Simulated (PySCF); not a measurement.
Al2(mu-F)2(F)4 (Al₂F₆), SMILES [F][Al]([F])[F].[F][Al]([F])[F] (of the two monomers; the molecule is their bridged dimer), neutral, multiplicity 1.

Geometry optimised at B3LYP-D3(BJ)/def2-SVP. The isomer is the one that the SMILES or the coordinates give; other isomers of the formula were not compared.

The numbers are results of ωB97X/def2-TZVP run with PySCF, not measurements.

Isolated molecule, no solvent.

| Property | Result |
|---|---|
| total energy | -1084.61117 hartree |
| point group | D2h |
| highest occupied level | -14.55 eV |
| lowest empty level | 0.72 eV |
| orbital gap | 15.27 eV |
| dipole moment | 0.00 D |
| quadrupole, principal values (traceless, Buckingham form, about the centre of nuclear charge) | -8.32, -4.65, 12.97 D·Å |
| mean static polarisability | 35.5 bohr³ (5.26 Å³) |
| polarisability, principal values | 31.5, 36.1, 38.9 bohr³ |
